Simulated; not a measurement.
Problem. These are the eigenvalues of the occupied orbitals of an atom or ion with whole-number occupations (eV). All-electron calculation, scalar-relativistic Kohn-Sham, r2SCAN, spin-polarised, spherical densities, finite nucleus; meta-GGA in the generalised Kohn-Sham scheme; Fermi nuclear charge, rms radius of each element as measured or else 0.836 A^(1/3) + 0.57 fm. Program: a radial shooting solver on a logarithmic mesh with Libxc functionals.

1s down: -217724.0
1s up: -217724.0
2s up: -45603.86
2s down: -45603.48
2p up: -33119.66
2p down: -33119.30
3s up: -12559.25
3s down: -12559.16
3p up: -9244.410
3p down: -9244.317
3d up: -7417.456
3d down: -7417.208
4s up: -3854.972
4s down: -3854.692
4p up: -2783.173
4p down: -2783.011
4d up: -2086.834
4d down: -2086.591
4f up: -1466.258
4f down: -1465.987
5s up: -1222.608
5s down: -1221.827
5p up: -863.4659
5p down: -862.8501
5d up: -603.7704
5d down: -603.2407
6s up: -430.9940
6s down: -429.2822
5f up: -368.1080
5f down: -367.2857
6p up: -321.5618
6p down: -317.8168
6d up: -237.0760

Which element is it, and in what charge state? The configuration may be excited. Open shells, if any, are filled with parallel spins first.

Solution. Z = 117, tennessine, charge +14: Ts14+ in [Rn] 5f14 6d3. The list shows which subshells hold electrons but not how many an open one holds; the 1s level, -8001.2 hartree, gives Z - s = 126.5 by -(Z - s)^2/2, which with screening and relativity narrows Z to a few neighbours, and the depths of the outer levels then fix element, charge and occupations together.

The calculation behind this took 0.66 s on one thread (processor not recorded).
